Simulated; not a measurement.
Reaction (formal exchange of groups at the Si–O bond): `[OH][GaH][O][SiH3]` + `N=CCCl` → `N=CC([SiH3])Cl` + `[OH][GaH][OH]`

Isolated molecules relaxed with PBE0-D4/def2-TZVP; ΔE leaves out vibrations. CCSD(T)/CBS is the MP2 limit (def2-TZVPP, def2-QZVPP) plus CCSD(T) − MP2 in def2-TZVPP, frozen cores. DFT in def2-TZVPP. B3LYP here is the variant with VWN-RPA as its local correlation; programs differ in this. HSE06 is defined as in plane-wave codes. For Ga outer-core shells are correlated without core-valence functions, which leaves a few kJ/mol of doubt a bond. Scalar relativity is left out up to krypton. Each species was taken in one conformer, which may not be the lowest.

```tsv
level	ΔE (kcal/mol)	difference from CCSD(T)/CBS
LDA (SPW92)	24.6	-2.7
PBE-D4	23.9	-3.4
r2SCAN-D4	27.1	-0.2
B97M-V	28.7	1.4
PBE0-D4	25.9	-1.4
B3LYP-D4	27.7	0.4
r2SCANh-D4	27.5	0.2
r2SCAN0-D4	28.1	0.8
HSE06-D4	25.8	-1.5
BHLYP-D4	30.4	3.1
CAM-B3LYP-D4	29.0	1.7
ωB97X-V	27.7	0.4
B2PLYP	28.5	1.2
PBE-QIDH	27.7	0.4
PBE	24.3	-3.0
revPBE	24.2	-3.1
BLYP	26.9	-0.4
r2SCAN	27.2	-0.1
PBE0	26.3	-1.0
B3LYP	28.4	1.1
r2SCANh	27.7	0.4
r2SCAN0	28.3	1.0
HSE06	26.2	-1.1
BHLYP	30.8	3.5
LC-ωPBE	27.5	0.2
RPA@PBE/def2-TZVPP	27.2	-0.1
MP2/def2-SVP	26.6	-0.7
CCSD/def2-SVP	27.3	0.0
CCSD(T)/def2-SVP	26.5	-0.8
HF/def2-TZVPP	33.8	6.5
MP2/def2-TZVPP	27.5	0.2
SCS-MP2/def2-TZVPP	28.7	1.4
CCSD/def2-TZVPP	28.6	1.3
CCSD(T)/def2-TZVPP	27.7	0.4
HF/def2-QZVPP	34.1	6.8
MP2/def2-QZVPP	27.4	0.1
SCS-MP2/def2-QZVPP	28.5	1.2
HF/CBS(def2)	34.1	6.8
MP2/CBS(def2)	27.1	-0.2
CCSD/CBS(def2)	28.2	0.9
CCSD(T)/CBS	27.3	0
```

Largest T1 diagnostic among the species: 0.015.

At CCSD(T), def2-SVP lies −0.8 kcal/mol from the extrapolated value and def2-TZVPP +0.4 kcal/mol. From r2SCAN to r2SCAN0 (25 % exact exchange), in def2-TZVPP and without D4, ΔE moves by +1.1 kcal/mol. The D4 term adds −0.7 kcal/mol with B3LYP and −0.4 kcal/mol with PBE0; it sums over pairs of atoms, weighted by their polarisabilities, and B3LYP, whose exchange is more repulsive, gets the larger term.

CCSD(T)/CBS has its own doubt, a few kJ/mol and more with outer-core shells, so smaller differences from it don't rank the levels.

Wall times of runs on species here (6 to 11 atoms): LC-wPBE/def2-TZVPP single point (4 runs), 1 to 3.2 s each; BHLYP-D4/def2-TZVPP single point (4 runs), 1.1 to 3.9 s each; B3LYP-D4/def2-TZVPP single point (4 runs), 1.4 to 6 s each; r2SCANh-D4/def2-TZVPP single point (4 runs), 2 to 6.5 s each; MP2/def2-QZVPP single point (4 runs), 5.5 to 29 s each; PBE0-D4/def2-TZVP vibrational analysis (4 runs), 31 s to 3.1 min each. They ran on 2 to 4 threads of various Arm Neoverse and Intel Xeon processors. The hosts were shared, and the program was a development build.
